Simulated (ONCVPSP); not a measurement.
## rhenium ONCV: all-electron and pseudo phase curves

- Element: rhenium
- Generator: ONCVPSP 4.0.1
- Type: optimised norm-conserving Vanderbilt (ONCV)
- Functional: PBE
- Relativity: fully relativistic
- Frozen core: [Kr] 4d10
- Valence charge: 29
- Reference configuration: 4f14 5s2 5p6 5d5 6s1.5 6p0.5
- Partial waves: 5s+6s: rc 2.00 bohr, ncon 4, nbas 7, qcut 7.7 1/bohr, 2 projectors; 5p+6p: rc 1.90 bohr, ncon 5, nbas 9, qcut 6 1/bohr, 2 projectors; 5d: rc 2.10 bohr, ncon 5, nbas 9, qcut 9 1/bohr, 1 projector; 4f: rc 0.55 bohr, ncon 4, nbas 8, qcut 19.1 1/bohr, 1 projector
- Local potential: polynomial inside 0.45 bohr (lpopt 5, dvloc0 0 Ha)
- Core correction: Teter function, fcfact 3, rcfact 1.6

Open shells are filled in proportion to 2j + 1.

The phase is arctan(r·R′/R) of the radial function R(r), unwrapped; energies in Ha, scanned from -5 to 5 Ha. A pole is an energy at which the radial function vanishes at the test radius. The pseudo phase is shifted by a multiple of π to meet the all-electron one at the reference energy, and phase errors are pseudo minus all-electron; the curves can meet again beyond the range given. Levels narrower than the energy grid can be missing from the lists of poles. Where the grid stepped over a known ghost or core level, its pole and its step of π were put in at the level’s energy.

```json
{"channel": "s", "radius (bohr)": "2.03", "reference energy (Ha)": "-0.24", "poles, all-electron": "-3.06, 3.17", "poles, pseudo": "-3.06, -1.78, 3.19", "unbroken range about the reference energy with phases within 0.05 rad": "above -1.8", "phase error 1 Ha above the reference energy (rad)": "+0.001"}
{"channel": "p3/2", "radius (bohr)": "1.93", "reference energy (Ha)": "-0.06", "poles, all-electron": "-1.24", "poles, pseudo": "-1.24", "unbroken range about the reference energy with phases within 0.05 rad": "the whole range", "phase error 1 Ha above the reference energy (rad)": "-0.001"}
{"channel": "p1/2", "radius (bohr)": "1.93", "reference energy (Ha)": "-0.08", "poles, all-electron": "-1.78, 4.96", "poles, pseudo": "-1.78, 4.79", "unbroken range about the reference energy with phases within 0.05 rad": "the whole range", "phase error 1 Ha above the reference energy (rad)": "-0.001"}
{"channel": "d5/2", "radius (bohr)": "2.13", "reference energy (Ha)": "-0.21", "poles, all-electron": "0.48", "poles, pseudo": "0.48", "unbroken range about the reference energy with phases within 0.05 rad": "below 2.0", "phase error 1 Ha above the reference energy (rad)": "-0.002"}
{"channel": "d3/2", "radius (bohr)": "2.13", "reference energy (Ha)": "-0.25", "poles, all-electron": "0.40", "poles, pseudo": "0.39", "unbroken range about the reference energy with phases within 0.05 rad": "below 1.9", "phase error 1 Ha above the reference energy (rad)": "-0.002"}
{"channel": "f7/2", "radius (bohr)": "0.56", "reference energy (Ha)": "-1.54", "poles, all-electron": "none", "poles, pseudo": "none", "unbroken range about the reference energy with phases within 0.05 rad": "the whole range", "phase error 1 Ha above the reference energy (rad)": "+0.001"}
{"channel": "f5/2", "radius (bohr)": "0.56", "reference energy (Ha)": "-1.63", "poles, all-electron": "none", "poles, pseudo": "none", "unbroken range about the reference energy with phases within 0.05 rad": "the whole range", "phase error 1 Ha above the reference energy (rad)": "+0.001"}
```

Note: ghosts flagged at negative energy: s at -1573.6 eV, s at -48.4 eV, p3/2 at -838.5 eV, d5/2 at -293.7 eV, p1/2 at -755.2 eV and 1 more; no localised positive-energy state flagged. A true bound ghost makes a file unfit for plane-wave use.

Phases in the s channel:

| E (Ha) | all-electron | pseudo |
| --- | --- | --- |
| -4.96 | 1.345 | 4.487 |
| -4.72 | 1.333 | 4.474 |
| -4.48 | 1.317 | 4.459 |
| -4.24 | 1.297 | 4.438 |
| -4.00 | 1.267 | 4.408 |
| -3.76 | 1.214 | 4.356 |
| -3.52 | 1.075 | 4.216 |
| -3.28 | -0.373 | 2.767 |
| -3.04 | -1.592 | 1.549 |
| -2.80 | -1.726 | 1.415 |
| -2.56 | -1.786 | 1.355 |
| -2.32 | -1.829 | 1.312 |
| -2.08 | -1.869 | 1.271 |
| -1.84 | -1.911 | 1.221 |
| -1.60 | -1.961 | -1.958 |
| -1.36 | -2.024 | -2.023 |
| -1.12 | -2.108 | -2.107 |
| -0.88 | -2.228 | -2.227 |
| -0.64 | -2.410 | -2.409 |
| -0.40 | -2.697 | -2.697 |
| -0.16 | -3.119 | -3.119 |
| 0.08 | -3.583 | -3.582 |
| 0.32 | -3.936 | -3.936 |
| 0.56 | -4.163 | -4.162 |
| 0.80 | -4.308 | -4.307 |
| 1.04 | -4.406 | -4.405 |
| 1.28 | -4.476 | -4.475 |
| 1.52 | -4.528 | -4.527 |
| 1.76 | -4.569 | -4.568 |
| 2.00 | -4.603 | -4.601 |
| 2.24 | -4.631 | -4.630 |
| 2.48 | -4.655 | -4.654 |
| 2.72 | -4.677 | -4.675 |
| 2.96 | -4.697 | -4.695 |
| 3.20 | -4.715 | -4.713 |
| 3.44 | -4.732 | -4.730 |
| 3.68 | -4.750 | -4.747 |
| 3.92 | -4.767 | -4.765 |
| 4.16 | -4.786 | -4.782 |
| 4.40 | -4.805 | -4.801 |
| 4.64 | -4.826 | -4.822 |
| 4.88 | -4.851 | -4.846 |

Time and hardware: the ONCVPSP run behind this needed 9.5 s of wall time on one thread (processor not recorded).
